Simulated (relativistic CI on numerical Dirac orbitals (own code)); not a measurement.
# Forbidden transitions in Mc⁶¹⁺

Calculated at this level of theory: Dirac-Coulomb-Breit CI, KLI orbitals optimised for each configuration, a model potential for QED, unscaled Slater integrals (own radial code, finite nucleus).

Configurations in the expansion (outside the closed core [Ar] 3d10 4d10): 4s²4p⁶4f⁸, 4s²4p⁶4f⁷5s, 4s²4p⁵4f⁹, 4s4p⁶4f⁹, 4p⁶4f⁹5s. Levels of other configurations are missing.

| λ vac (Å) | Lower | Upper | Type | A (s⁻¹) | log gf |
| --- | --- | --- | --- | --- | --- |
| 187.27 | 4s²4p⁶4f⁸ ³H6 [1] | 4s²4p⁶4f⁸ ³I7 [29] | M1 | 2.22e+04 | -5.76 |
| 204.76 | 4s²4p⁶4f⁸ ³H6 [1] | 4s²4p⁶4f⁸ ³H6 [23] | M1 | 3.54e+03 | -6.54 |
| 209.11 | 4s²4p⁶4f⁸ ³F4 [2] | 4s²4p⁶4f⁸ ³F4 [25] | M1 | 1.25e+04 | -6.13 |
| 212.90 | 4s²4p⁶4f⁸ ³F4 [2] | 4s²4p⁶4f⁸ ³H4 [22] | M1 | 1.32e+04 | -6.09 |
| 213.89 | 4s²4p⁶4f⁸ ³F4 [2] | 4s²4p⁶4f⁸ ⁵D3 [21] | M1 | 1.12e+05 | -5.27 |
| 225.28 | 4s²4p⁶4f⁸ ³H6 [1] | 4s²4p⁶4f⁸ ³I7 [18] | M1 | 5.11e+04 | -5.23 |
| 232.97 | 4s²4p⁶4f⁸ ³H6 [1] | 4s²4p⁶4f⁸ ³H5 [16] | M1 | 4.59e+05 | -4.39 |
| 234.24 | 4s²4p⁶4f⁸ ³H6 [1] | 4s²4p⁶4f⁸ ³H6 [15] | M1 | 1.29e+04 | -5.86 |
| 237.17 | 4s²4p⁶4f⁸ ³P2 [3] | 4s²4p⁶4f⁸ ³F2 [26] | M1 | 5.77e+05 | -4.61 |
| 240.81 | 4s²4p⁶4f⁸ ³F4 [2] | 4s²4p⁶4f⁸ ³F3 [17] | M1 | 1.89e+05 | -4.94 |
| 242.56 | 4s²4p⁶4f⁸ ³H6 [1] | 4s²4p⁶4f⁸ ³G5 [13] | M1 | 4.48e+05 | -4.36 |
| 242.61 | 4s²4p⁶4f⁸ ³F4 [2] | 4s²4p⁶4f⁸ ³H5 [16] | M1 | 4.04e+05 | -4.41 |
| 248.11 | 4s²4p⁶4f⁸ ³P2 [3] | 4s²4p⁶4f⁸ ⁵D3 [21] | M1 | 2.95e+05 | -4.72 |
| 253.73 | 4s²4p⁶4f⁸ ³P2 [3] | 4s²4p⁶4f⁸ ³P2 [20] | M1 | 8.81e+04 | -5.37 |
| 260.79 | 4s²4p⁶4f⁸ ³H6 [1] | 4s²4p⁶4f⁸ ³I7 [10] | M1 | 4.61e+05 | -4.15 |
| 272.02 | 4s²4p⁶4f⁸ ³P2 [3] | 4s²4p⁶4f⁸ ³F2 [19] | M1 | 4.46e+05 | -4.61 |
| 280.93 | 4s²4p⁶4f⁸ ³P0 [4] | 4s²4p⁶4f⁸ ³D1 [30] | M1 | 3.91e+05 | -4.86 |
| 282.28 | 4s²4p⁶4f⁸ ³F4 [2] | 4s²4p⁶4f⁸ ⁵D4 [8] | M1 | 1.10e+06 | -3.93 |
| 285.09 | 4s²4p⁶4f⁸ ³P2 [3] | 4s²4p⁶4f⁸ ³F3 [17] | M1 | 2.04e+05 | -4.76 |
| 300.27 | 4s²4p⁶4f⁸ ³F4 [2] | 4s²4p⁶4f⁸ ⁵F3 [7] | M1 | 1.21e+06 | -3.94 |
| 301.45 | 4s²4p⁶4f⁸ ³H6 [1] | 4s²4p⁶4f⁸ ⁷F6 [6] | M1 | 1.29e+06 | -3.64 |
| 302.68 | 4s²4p⁶4f⁸ ³H6 [1] | 4s²4p⁶4f⁸ ⁵G5 [5] | M1 | 7.66e+05 | -3.94 |
| 319.16 | 4s²4p⁶4f⁸ ³F4 [2] | 4s²4p⁶4f⁸ ⁵G5 [5] | M1 | 3.47e+05 | -4.23 |
| 323.49 | 4s²4p⁶4f⁸ ³P2 [3] | 4s²4p⁶4f⁸ ⁵D1 [11] | M1 | 1.21e+06 | -4.25 |
| 372.39 | 4s²4p⁶4f⁸ ³P2 [3] | 4s²4p⁶4f⁸ ⁵F3 [7] | M1 | 2.44e+05 | -4.45 |
| 485.63 | 4s²4p⁶4f⁸ ³P0 [4] | 4s²4p⁶4f⁸ ⁵D1 [11] | M1 | 1.12e+05 | -4.93 |
| 530.99 | 4s²4p⁶4f⁸ ⁷F6 [6] | 4s²4p⁶4f⁸ ³H5 [28] | M1 | 1.01e+04 | -5.33 |
| 606.45 | 4s²4p⁶4f⁸ ⁵G5 [5] | 4s²4p⁶4f⁸ ³F4 [25] | M1 | 8.22e+03 | -5.39 |
| 638.41 | 4s²4p⁶4f⁸ ⁷F6 [6] | 4s²4p⁶4f⁸ ³H6 [23] | M1 | 1.01e+04 | -5.10 |
| 796.32 | 4s²4p⁶4f⁸ ⁵F3 [7] | 4s²4p⁶4f⁸ ³P2 [20] | M1 | 1.62e+04 | -5.11 |

Terms are leading LS components. Brackets give the number of a level in order of energy, since labels repeat. The list gives strong lines, with weight on those to low levels, among the lowest 200 of 2909 levels, so that lines to higher ones, which can be the strongest, are missing. Levels whose partners in the same complex of configurations lie outside the list can be far off, and so can their lines. Rates are taken at the computed energies, electric ones in the length gauge.

At this charge energies of transitions that change n are usually good to better than 1 %, and those within a shell (Δn = 0) to a few per cent.

LS names give the leading component of a level, which can be under half, so a name can repeat, a term be missing and a line seem to break the LS rules.

Cost: the run behind this took 1.3 s (wall time) on one thread (processor not recorded).
